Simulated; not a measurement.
Results of a calculation; reference values are marked as such.
Excited configurations of Lr IV: one electron is placed in a higher orbital outside [Rn] 5f13. The ground configuration is [Rn] 5f14. Code: a radial shooting solver on a logarithmic mesh with Libxc functionals. Model: scalar-relativistic Kohn-Sham, SCAN, spin-polarised, spherical densities, finite nucleus; open shells are filled with parallel spins first (spin-orbit coupling, left out, can overturn this in heavy ions); meta-GGA in the generalised Kohn-Sham scheme; Fermi nuclear charge, rms radius 5.95 fm (estimated from 0.836 A^(1/3) + 0.57 fm). Excitation = E - E(ground); binding = E(ion) - E, where the ion is the core of charge +4; n* = 4/sqrt(2 binding) in atomic units, and the quantum defect is n - n*.

| outer orbital | excitation (eV) | binding (eV) | n* | quantum defect | eigenvalue (eV) | <r> (bohr) |
|---|---|---|---|---|---|---|
| 6d | 15.328 | 30.978 | 2.651 | 3.349 | -26.089 | 2.134 |
| 6f | 32.570 | 13.736 | 3.981 | 2.019 | -11.628 | 4.383 |
| 7p | 23.362 | 22.944 | 3.080 | 3.920 | -20.486 | 3.488 |
| 7d | 31.068 | 15.238 | 3.780 | 3.220 | -13.420 | 4.815 |
| 7f | 37.351 | 8.956 | 4.930 | 2.070 | -7.818 | 7.685 |

The Delta-SCF ionisation energy is 46.306 eV (NIST Atomic Spectra Database: 43.6 eV, semi-empirical). Self-interaction in the functional shifts the binding energies and quantum defects, so they are the method's values and not measured ones. Open shells are spherical and high-spin; term and fine-structure splittings are not resolved. Spin-orbit splitting is averaged out at the scalar-relativistic level.

Time and hardware: 7 timed runs behind this took 0.32 to 0.35 s of wall time each (median 0.33 s), on one thread (processor not recorded).
